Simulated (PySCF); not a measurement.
Static response to an electric field

Compound: Mo(NCH)(CO)5, C₆HMoNO₅ (singlet state).
Structure used (PBE0-D3(BJ)/def2-SVP), in Å, numbered top down from 1:
```xyz
14
C6HMoNO5 angstrom
Mo     0.0007   -0.0014   -0.3118
N     -0.0034   -0.0094    1.8398
C     -0.0096   -0.0145    2.9940
H     -0.0171   -0.0190    4.0729
C      0.0012    0.0052   -2.3059
O      0.0005    0.0089   -3.4545
C      2.0480   -0.0170   -0.3315
O      3.1911   -0.0262   -0.3733
C     -2.0467    0.0130   -0.3344
O     -3.1897    0.0213   -0.3774
C      0.0155    2.0462   -0.3211
O      0.0238    3.1897   -0.3515
C     -0.0131   -2.0486   -0.3323
O     -0.0207   -3.1919   -0.3699
```

Level: CAM-B3LYP/def2-SVPD (PySCF), static field, nuclei fixed, core orbitals frozen in the response. The polarisability tensor in these axes (au):

```
x   147.03  -0.03  -0.11
y    -0.03 147.03  -0.10
z    -0.11  -0.10 156.06
```

Problem. What are the eigenvalues, a third of the trace, and Δα (Δα² = ½Σ(αi − αj)² over the three pairs)?

Solution. Principal values 147.00, 147.06 and 156.06 au; mean 150.04 au = 22.23 Å³ = 24.74 × 10⁻⁴⁰ C²·m²/J; Δα = 9.03 au (6 % of the mean).

Problem. What is the dipole moment, and where does it point?

Solution. (-0.02, -0.02, 6.39) D, 6.39 D in size, pointing from the negative to the positive side. Measured along this direction, the outermost atoms are O6 at the negative end and H4 at the positive end.

Problem. Sum over states: ᾱ = Σ f/ω², ω in Eh. What share falls to these 10 lowest TDDFT singlets (eV, f)? 3.47, 0.0130; 3.47, 0.0129; 3.48, 0.0000; 3.64, 0.0000; 3.75, 0.0000; 3.86, 0.0000; 4.04, 0.0196; 4.26, 0.0082; 4.26, 0.0083; 4.33, 0.0000.

Solution. They add up to 3.16 au, 2.1 % of the 150.04 au; the largest single term is 0.89 au, from the state at 4.04 eV. Terms in order: 0.80, 0.79, 0.00, 0.00, 0.00, 0.00, 0.89, 0.34, 0.34, 0.00 au. Higher excitations give the rest. The strengths listed sum to 0.062.

Problem. Rayleigh depolarisation ratio (linearly polarised light, static tensor)?

Solution. ρ = 3Δα²/(45ᾱ² + 4Δα²) = 244.6/(1013028 + 326.1) = 0.000241.

Problem. How large is μ²/3kT at 400 K beside α?

Solution. In Gaussian units μ²/3kT = 246.53 Å³ against 22.23 Å³, a ratio of 11.09; the Debye molar polarisation (4π/3)N_A(α + μ²/3kT) is 678.0 cm³/mol, leaving out the vibrational part.

Geometry: PBE0-D3(BJ)/def2-SVP; no solvent, vibrations or thermal averaging. Atoms past krypton carry effective core potentials; spin–orbit coupling is left out.

Timing: the TDDFT CAM-B3LYP/def2-SVPD run behind this (14 atoms in its input) took 18 min on one thread of AMD EPYC, with a peak memory of 1.8 GiB. The host was shared with other jobs.
